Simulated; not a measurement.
Species: Pu V. Configuration: [Hg] 5f5 6p5 (not the ground configuration).

Method: non-relativistic Kohn-Sham, PBEsol, spin-polarised, spherical densities, point nucleus; open shells are filled with parallel spins first (spin-orbit coupling, left out, can overturn this in heavy ions); relativity is left out, which matters for an element this heavy; computed with a radial shooting solver on a logarithmic mesh with Libxc functionals.

Energy parts (Ry):
part                        energy
total                  -54008.6223
kinetic                 53997.1978
electron-nucleus      -127883.7833
Hartree                 20766.7836
exchange-correlation     -888.8204

Orbitals (lengths in bohr, moments of r in powers of bohr; r(max) is where P^2 peaks):
orbital  occ.  eigenvalue (Ry)   r(max)
1s up       1        -7721.660  0.01068
1s down     1        -7721.657  0.01068
2s up       1        -1347.328  0.05777
2s down     1        -1347.322  0.05777
2p up       3        -1304.686  0.04469
2p down     3        -1304.681  0.04469
3s up       1        -343.9187   0.1559
3s down     1        -343.8604   0.1559
3p up       3        -322.9436   0.1460
3p down     3        -322.8893   0.1460
3d up       5        -283.7187   0.1137
3d down     5        -283.6780   0.1137
4s up       1        -89.68371   0.3392
4s down     1        -89.65594   0.3392
4p up       3        -79.93302   0.3356
4p down     3        -79.90356   0.3356
4d up       5        -61.72586   0.3227
4d down     5        -61.69175   0.3227
4f up       7        -36.44383   0.2725
4f down     7        -36.39416   0.2726
5s up       1        -21.79828   0.6940
5s down     1        -21.58996   0.6930
5p up       3        -17.97588   0.7142
5p down     3        -17.75652   0.7129
5d up       5        -11.26967   0.7646
5d down     5        -11.02735   0.7624
6s up       1         -5.41750    1.469
6s down     1         -5.19486    1.478
6p up       3         -4.28579    1.593
6p down     2         -4.09176    1.609
5f up       5         -3.62815   0.9290
5f down     0         -3.36703   0.9245
6d up       0         -2.57484    1.966
6d down     0         -2.44982    2.007
7s up       0         -2.04029    3.128
7s down     0         -1.98561    3.185

The highest occupied level is 5f up at -49.364 eV. Spin moment in Bohr magnetons: 6. Virial ratio -V/T = 2.00021. The spin density at the nucleus is -0.862 e/bohr^3 (1s -0.106, 2s -0.298, 3s -0.682, 4s 0.060, 5s -3.417, 6s 3.583). Summed over all electrons, <r^2> = 48.52 bohr^2, which gives a Langevin (diamagnetic) susceptibility term of -38.4 x 10^-6 cm^3/mol.

Time and hardware: the calculation behind this took 0.4 s on one thread (processor not recorded).
